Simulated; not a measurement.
The numbers below are computed, except where a source is named.
Sr4+, 34 electrons, occupied as [Ar] 3d10 4s2 4p4.

Code: a radial shooting solver on a logarithmic mesh with Libxc functionals. Model: Dirac Kohn-Sham, PBE, spin-unpolarised, spherical densities, finite nucleus; open shells fill j = l - 1/2 first; Fermi nuclear charge, rms radius 4.224 fm.

Energy parts (Ry):
| part | energy |
|---|---|
| total | -6350.96385 |
| kinetic | 6542.44292 |
| electron-nucleus | -15209.50766 |
| Hartree | 2523.45947 |
| exchange-correlation | -207.35858 |

Orbitals (lengths in bohr, moments of r in powers of bohr):
| orbital | occ. | eigenvalue (Ry) | <r> | <r^4> | <1/r> |
|---|---|---|---|---|---|
| 1s1/2 | 2 | -1174.477 | 0.03916 | 0.00001103 | 39.00 |
| 2s1/2 | 2 | -162.0667 | 0.1722 | 0.002119 | 8.781 |
| 2p1/2 | 2 | -147.8151 | 0.1475 | 0.001435 | 8.752 |
| 2p3/2 | 4 | -142.7859 | 0.1516 | 0.001573 | 8.412 |
| 3s1/2 | 2 | -28.01621 | 0.4915 | 0.1207 | 2.937 |
| 3p1/2 | 2 | -22.83785 | 0.4908 | 0.1315 | 2.828 |
| 3p3/2 | 4 | -22.06532 | 0.5011 | 0.1426 | 2.746 |
| 3d3/2 | 4 | -12.97631 | 0.4944 | 0.1795 | 2.526 |
| 3d5/2 | 6 | -12.84111 | 0.4980 | 0.1844 | 2.505 |
| 4s1/2 | 2 | -6.17585 | 1.299 | 5.395 | 1.039 |
| 4p1/2 | 2 | -4.81267 | 1.427 | 8.188 | 0.9333 |
| 4p3/2 | 2 | -4.71001 | 1.452 | 8.747 | 0.9141 |

The highest occupied level is 4p3/2 at -64.083 eV. The electron density at the nucleus is 6.099e+04 e/bohr^3.

Timing: the run behind this took 0.09 s (wall time) on one thread of Arm Neoverse V2. The host was shared, so the time is rough.
